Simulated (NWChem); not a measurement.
System meant: AlNH$_{4}$F$_{2}$; SMILES of its parts N.[F][AlH][F]

The following NWChem deck was run.

```
start job
memory heap 200 mb stack 900 mb global 1100 mb
geometry units angstroms noautoz
  Al    -0.295693    -0.003640     0.446436
  H     -0.342564     0.305352     1.998514
  F     -0.808384     1.193171    -0.618164
  F     -0.607471    -1.576613    -0.060660
  N      1.665126     0.028617    -0.099985
  H      1.896579    -0.881158    -0.504022
  H      2.331360     0.226809     0.647126
  H      1.779566     0.736004    -0.828690
end
basis spherical
  Al library def2-svp
  H library def2-svp
  F library def2-svp
  N library def2-svp
end
dft
  odft
  mult 2
  xc xpbe96 cpbe96
  iterations 150
  mulliken
end
task dft energy
```

End of the output:

```
 Summary of "ao basis" -> "" (spherical)
 ------------------------------------------------------------------------------
       Tag                 Description            Shells   Functions and Types
 ---------------- ------------------------------  ------  ---------------------
 Al                         def2-svp                 8       18   4s3p1d
 H                          def2-svp                 3        5   2s1p
 F                          def2-svp                 6       14   3s2p1d
 N                          def2-svp                 6       14   3s2p1d

  pbe96 is a nonlocal functional; adding pw91lda local functional.

                                 NWChem DFT Module
                                 -----------------

 Summary of "ao basis" -> "ao basis" (spherical)
 ------------------------------------------------------------------------------
       Tag                 Description            Shells   Functions and Types
 ---------------- ------------------------------  ------  ---------------------
 Al                         def2-svp                 8       18   4s3p1d
 H                          def2-svp                 3        5   2s1p
 F                          def2-svp                 6       14   3s2p1d
 N                          def2-svp                 6       14   3s2p1d

      Symmetry analysis of basis
      --------------------------

        a'         50
        a"         30

  number of electrons :                   42
  multiplicity        :                    2
 ------------------------------------------------------------------------
  no. of electrons and multiplicity not compatible                  42
 ------------------------------------------------------------------------
 ------------------------------------------------------------------------
  current input line :
    26: task dft energy
 ------------------------------------------------------------------------
 ------------------------------------------------------------------------
 There is an error in the input file
 ------------------------------------------------------------------------
 For more information see the NWChem manual at https://nwchemgit.github.io

0: no. of electrons and multiplicity not compatible:Received an Error in Communication
```

### Question
What is wrong, and how is it mended?

### Answer
The program refused the input. Cause: the multiplicity doesn't fit the number of electrons (an even count wants an odd multiplicity, and the reverse). This input runs:
```
start job
memory heap 200 mb stack 900 mb global 1100 mb
geometry units angstroms noautoz
  Al    -0.295693    -0.003640     0.446436
  H     -0.342564     0.305352     1.998514
  F     -0.808384     1.193171    -0.618164
  F     -0.607471    -1.576613    -0.060660
  N      1.665126     0.028617    -0.099985
  H      1.896579    -0.881158    -0.504022
  H      2.331360     0.226809     0.647126
  H      1.779566     0.736004    -0.828690
end
basis spherical
  * library def2-svp
end
dft
  xc xpbe96 cpbe96
  iterations 150
  mulliken
end
task dft energy
```
It converges to -498.77982 Ha (PBE/def2-SVP).
